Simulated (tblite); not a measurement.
C6H7N3.
Bonds: C1–C2 (triple), C2–C3, C3–N4 (aromatic), N4–N5 (aromatic), N5–C6, N5–N7 (aromatic), N7–C8 (aromatic), C8–C9, C3–C8 (aromatic). Hydrogens: H10 on C1; H11, H12, H13 on C6; H14, H15, H16 on C9.

Computed with GFN2-xTB (tblite), gas phase: Langevin dynamics at 300 K from the optimised GFN2-xTB geometry, time step 0.5 fs, friction 0.01 fs⁻¹, 2000 steps.

The start geometry, which sets the zero of energy:
```
atom  x, y, z in Å
C1     -1.707    2.858   -0.867
C2     -0.999    1.929   -0.591
C3     -0.218    0.811   -0.255
N4      1.115    0.785   -0.286
N5      1.434   -0.423    0.100
C6      2.789   -0.873    0.178
N7      0.414   -1.205    0.383
C8     -0.664   -0.463    0.174
C9     -2.050   -0.945    0.380
H10    -2.310    3.681   -1.112
H11     2.861   -1.629    0.958
H12     3.425   -0.021    0.410
H13     3.104   -1.309   -0.773
H14    -2.558   -0.326    1.119
H15    -2.613   -0.886   -0.552
H16    -2.029   -1.976    0.723
```

**Question.** These frames come from the run, each turned onto the start geometry. Order them by potential energy, lowest first.
A.
```
atom  x, y, z in Å
C1     -1.676    2.857   -0.965
C2     -1.029    1.907   -0.630
C3     -0.229    0.764   -0.340
N4      1.133    0.764   -0.413
N5      1.456   -0.431    0.017
C6      2.797   -0.880    0.218
N7      0.424   -1.281    0.289
C8     -0.652   -0.508    0.123
C9     -2.031   -0.928    0.426
H10    -2.400    3.632   -1.158
H11     2.705   -1.778    0.822
H12     3.332   -0.034    0.678
H13     3.319   -1.078   -0.689
H14    -2.335   -0.438    1.341
H15    -2.726   -0.566   -0.395
H16    -2.097   -1.993    0.663
```
B.
```
atom  x, y, z in Å
C1     -1.595    2.704   -1.161
C2     -1.005    1.903   -0.500
C3     -0.247    0.844    0.051
N4      1.086    0.759   -0.186
N5      1.420   -0.459    0.201
C6      2.758   -0.809    0.095
N7      0.386   -1.290    0.585
C8     -0.669   -0.471    0.389
C9     -2.057   -0.947    0.500
H10    -1.949    3.473   -1.705
H11     2.804   -1.891    0.180
H12     3.226   -0.265    0.890
H13     3.085   -0.386   -0.924
H14    -2.448   -0.581    1.494
H15    -2.695   -0.535   -0.367
H16    -2.108   -2.040    0.449
```
C.
```
atom  x, y, z in Å
C1     -1.550    2.992   -0.621
C2     -1.014    1.890   -0.679
C3     -0.297    0.675   -0.470
N4      1.022    0.715   -0.501
N5      1.371   -0.480    0.003
C6      2.749   -0.774    0.199
N7      0.374   -1.254    0.278
C8     -0.722   -0.574    0.027
C9     -2.125   -1.050    0.348
H10    -1.995    3.913   -0.724
H11     3.300    0.199    0.099
H12     3.306   -1.515   -0.343
H13     2.833   -1.147    1.227
H14    -2.568   -0.353    0.992
H15    -2.726   -1.143   -0.605
H16    -1.965   -2.086    0.757
```
D.
```
atom  x, y, z in Å
C1     -1.517    2.912   -1.019
C2     -1.071    1.874   -0.599
C3     -0.331    0.744   -0.211
N4      1.060    0.777   -0.295
N5      1.432   -0.377    0.141
C6      2.785   -0.823    0.149
N7      0.421   -1.189    0.494
C8     -0.672   -0.513    0.204
C9     -2.042   -1.037    0.467
H10    -1.973    3.761   -1.384
H11     2.734   -1.860    0.412
H12     3.273   -0.110    0.837
H13     3.092   -0.697   -0.847
H14    -2.486   -0.398    1.249
H15    -2.676   -0.967   -0.376
H16    -2.036   -2.088    0.767
```
E.
```
atom  x, y, z in Å
C1     -1.787    2.893   -0.581
C2     -0.955    2.044   -0.391
C3     -0.168    0.958    0.048
N4      1.147    0.833    0.040
N5      1.426   -0.372    0.221
C6      2.749   -0.977    0.131
N7      0.391   -1.148    0.257
C8     -0.649   -0.405    0.109
C9     -2.010   -0.962    0.162
H10    -2.406    3.710   -0.733
H11     3.441   -0.192    0.185
H12     2.823   -1.289   -0.887
H13     2.961   -1.738    0.915
H14    -2.665   -0.161   -0.051
H15    -2.111   -1.771   -0.615
H16    -2.194   -1.412    1.177
```

**Answer.** A (0.310 eV), D (0.417 eV), C (0.533 eV), E (0.655 eV), B (0.776 eV).

In the order of the answer:

```
t (fs)  E above start (eV)  largest force (eV/Å)  rms force component (eV/Å)  rms distance from start (Å)  rms bond change (Å)  bond most changed (Å)
    75               0.310                  2.34                       0.697                        0.193                0.022           N5–N7 +0.048
   150               0.417                  3.00                       0.853                        0.293                0.027           C3–N4 +0.061
   575               0.533                  3.51                       1.028                        0.864                0.026          C9–H14 -0.042
   775               0.655                  4.07                       1.071                        0.913                0.030           N4–N5 -0.058
   200               0.776                  3.67                       1.007                        0.450                0.034           N5–N7 +0.064
```

The cost below is that of the whole dynamics run. Time: 9.4 s; peak memory 0.18 GiB. Hardware: an Arm Neoverse V2 with one thread, no GPU, shared host.
